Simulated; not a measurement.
Spin polarisation of the 5f10 shell in the einsteinium ion Es3+. Start: [Rn] 5f(up 5, down 5); electrons of 5f are moved from spin down to spin up, other shells keep equal spins. Calculated with a radial shooting solver on a logarithmic mesh with Libxc functionals: non-relativistic Kohn-Sham, BLYP, spin-polarised, spherical densities, point nucleus.

\begin{tabular}{lrrrr}
moment (Bohr magnetons) & E - E(0) (eV) & e(5f up) (eV) & e(5f down) (eV) & 6p down minus up (eV) \\ \hline
0 & 0.000 & -41.715 & -41.715 & 0.000 \\
1 & -0.158 & -42.023 & -41.391 & 0.284 \\
2 & -0.632 & -42.315 & -41.052 & 0.568 \\
3 & -1.421 & -42.591 & -40.698 & 0.851 \\
4 & -2.525 & -42.850 & -40.329 & 1.133 \\
\end{tabular}

At moment 4 the spin-polarisation energy is -2.525 eV and the 5f exchange splitting 2.521 eV, that is 0.630 eV per Bohr magneton; E = -I m^2/4 would give I = 0.631 eV.

Time and hardware: 5 timed runs behind this needed 0.28 s of wall time each, on one thread (processor not recorded).
